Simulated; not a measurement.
Results of a calculation; reference values are marked as such.
All-electron atom: the bohrium ion Bh4+ in [Rn] 5f14 6d3. Code: a radial shooting solver on a logarithmic mesh with Libxc functionals. Model: Dirac Kohn-Sham, PBE, spin-unpolarised, spherical densities, finite nucleus; open shells fill j = l - 1/2 first; Fermi nuclear charge, rms radius 5.97 fm (estimated from 0.836 A^(1/3) + 0.57 fm).

Radial electron density D(r) = 4 pi r^2 rho(r):

| r (bohr) | D(r) (e/bohr) |
|---|---|
| 0.001821 | 99.22 |
| 0.002467 | 126.8 |
| 0.003317 | 153.6 |
| 0.004496 | 175.6 |
| 0.006044 | 185.4 |
| 0.008192 | 180.1 |
| 0.01101 | 165.3 |
| 0.01493 | 157.4 |
| 0.02007 | 173.5 |
| 0.0272 | 205.2 |
| 0.03686 | 212.0 |
| 0.04956 | 185.0 |
| 0.06716 | 183.1 |
| 0.0903 | 214.8 |
| 0.1224 | 186.8 |
| 0.1645 | 146.1 |
| 0.223 | 166.2 |
| 0.2998 | 124.2 |
| 0.4063 | 67.32 |
| 0.5507 | 64.69 |
| 0.7404 | 47.52 |
| 1.003 | 26.42 |
| 1.349 | 13.51 |
| 1.828 | 4.898 |
| 2.458 | 1.191 |
| 3.331 | 0.1590 |
| 4.479 | 0.009021 |
| 6.07 | 0.0001122 |

D(r) has 5 maxima, at r = 0.00634, 0.0332, 0.0955, 0.228, 0.525 bohr, and minima at 0.0145, 0.0586, 0.166, 0.454 bohr, inside which lie 2.19, 10.67, 30.42, 63.59 electrons.

Time and hardware: the calculation behind this needed 0.43 s (wall time) on one thread (processor not recorded).
